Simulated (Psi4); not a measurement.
Intended: C4H11N, charge +1, doublet, geometry from GFN2-xTB (a state made from the parent by changing its charge; the spin is typed, not shown lowest), B3LYP/3-21G (Psi4 1.11).

Here is a job for Psi4.
```
memory 2 GB

molecule mol {
1 4
  C     0.205745    1.143185   -0.979567
  C    -0.029898   -0.049911    0.061526
  C    -0.430185   -1.262190   -0.769176
  C     1.290053   -0.207166    0.811040
  N    -1.054234    0.358733    0.906374
  H     1.006552    0.841950   -1.646978
  H     0.484752    2.043319   -0.440896
  H    -0.707570    1.313870   -1.540915
  H    -0.591283   -2.112079   -0.105473
  H     0.353067   -1.517356   -1.476400
  H    -1.350951   -1.095290   -1.324239
  H     1.192440   -1.019664    1.531415
  H     1.563587    0.692586    1.357840
  H     2.094177   -0.446333    0.121965
  H    -0.859528    0.895605    1.739929
  H    -2.019893    0.148752    0.696189
}

set basis 3-21g
set reference uks

energy('b3lyp')
print_variables()
```

Output, abridged:

```
   => Loading Basis Set <=

    Name: 3-21G
    Role: ORBITAL
    Keyword: BASIS

         ---------------------------------------------------------
                                   SCF
               by Justin Turney, Rob Parrish, Andy Simmonett
                          and Daniel G. A. Smith
                              UKS Reference
         ---------------------------------------------------------

  ==> Geometry <==

    Molecular point group: c1
    Full point group: C1

    Geometry (in Angstrom), charge = 1, multiplicity = 4:

       Center              X                  Y                   Z               Mass
    ------------   -----------------  -----------------  -----------------  -----------------
         C            0.221608747613     1.139713237326    -0.994368444423    12.000000000000
         C           -0.014034252387    -0.053382762674     0.046724555577    12.000000000000
         C           -0.414321252387    -1.265661762674    -0.783977444423    12.000000000000
         C            1.305916747613    -0.210637762674     0.796238555577    12.000000000000
         N           -1.038370252387     0.355261237326     0.891572555577    14.003074004430
         H            1.022415747613     0.838478237326    -1.661779444423     1.007825032230
         H            0.500615747613     2.039847237326    -0.455697444423     1.007825032230
         H           -0.691706252387     1.310398237326    -1.555716444423     1.007825032230
         H           -0.575419252387    -2.115550762674    -0.120274444423     1.007825032230
         H            0.368930747613    -1.520827762674    -1.491201444423     1.007825032230
         H           -1.335087252387    -1.098761762674    -1.339040444423     1.007825032230
         H            1.208303747613    -1.023135762674     1.516613555577     1.007825032230
         H            1.579450747613     0.689114237326     1.343038555577     1.007825032230
         H            2.110040747613    -0.449804762674     0.107163555577     1.007825032230
         H           -0.843664252387     0.892133237326     1.725127555577     1.007825032230
         H           -2.004029252387     0.145280237326     0.681387555577     1.007825032230

  Running in c1 symmetry.

  Rotational constants: A =      0.15899  B =      0.15105  C =      0.14998 [cm^-1]
  Rotational constants: A =   4766.34798  B =   4528.27392  C =   4496.15698 [MHz]
  Nuclear repulsion =  200.831261974067957

  Charge       = 1
[...]
      Ntotal   =   40.9997374088 ; deviation = -2.626e-04

   @Spin Contamination Metric:   3.430611427E-03
   @S^2 Expected:                3.750000000E+00
   @S^2 Observed:                3.753430611E+00
   @S   Expected:                1.500000000E+00
   @S   Observed:                1.500000000E+00

    Orbital Energies [Eh]
    ---------------------

    Alpha Occupied:

[...]
      22A     -0.169598

    Alpha Virtual:

[...]
    Beta Occupied:

[...]
      19A     -0.576901

    Beta Virtual:

[...]
    Final Occupation by Irrep:
              A
    DOCC [    19 ]
    SOCC [     3 ]
    NA   [    22 ]
    NB   [    19 ]

  @DF-UKS Final Energy:  -211.97528965957690

   => Energetics <=

    Nuclear Repulsion Energy =            200.8312619740679565
    One-Electron Energy =                -671.8126837403970057
    Two-Electron Energy =                 285.1357169340286077
    DFT Exchange-Correlation Energy =     -26.1295848272764921
    Empirical Dispersion Energy =           0.0000000000000000
    VV10 Nonlocal Energy =                  0.0000000000000000
    Total Energy =                       -211.9752896595769300

  UHF NO Occupations:
  HONO-2 :   20  A 1.0000000
  HONO-1 :   21  A 1.0000000
  HONO-0 :   22  A 1.0000000
  LUNO+0 :   23  A 0.0005406
  LUNO+1 :   24  A 0.0004277
  LUNO+2 :   25  A 0.0002390
  LUNO+3 :   26  A 0.0001435

Computation Completed

Properties will be evaluated at   0.000000,   0.000000,   0.000000 [a0]

Properties computed using the SCF density matrix

 Multipole Moments:

 ------------------------------------------------------------------------------------
     Multipole            Electronic (a.u.)      Nuclear  (a.u.)        Total (a.u.)
 ------------------------------------------------------------------------------------

 L = 1.  Multiply by 2.5417464519 to convert [e a0] to [Debye]
 Dipole X            :         -1.1160268            1.2590856            0.1430588
 Dipole Y            :          0.1586675           -0.2755505           -0.1168829
 Dipole Z            :          1.0839789           -1.1747816           -0.0908027
 Magnitude           :                                                    0.2058460

 ------------------------------------------------------------------------------------

  Variable Map:
  ----------------------------------------------------------------------------
[...]
  Array Variable Map:
  ----------------------------------------------------------------------------
[...]
[...]
```

Q: What went wrong, and how is it mended?

A: The multiplicity was typed as 4. The run ends without an error, but with the wrong result: -211.97529 Eh against -212.34721 Eh for the correct input (233.4 kcal/mol). Signs: <S^2> 3.75 in place of 0.75. Mend: 1 2.
```diff
 molecule mol {
-1 4
+1 2
```
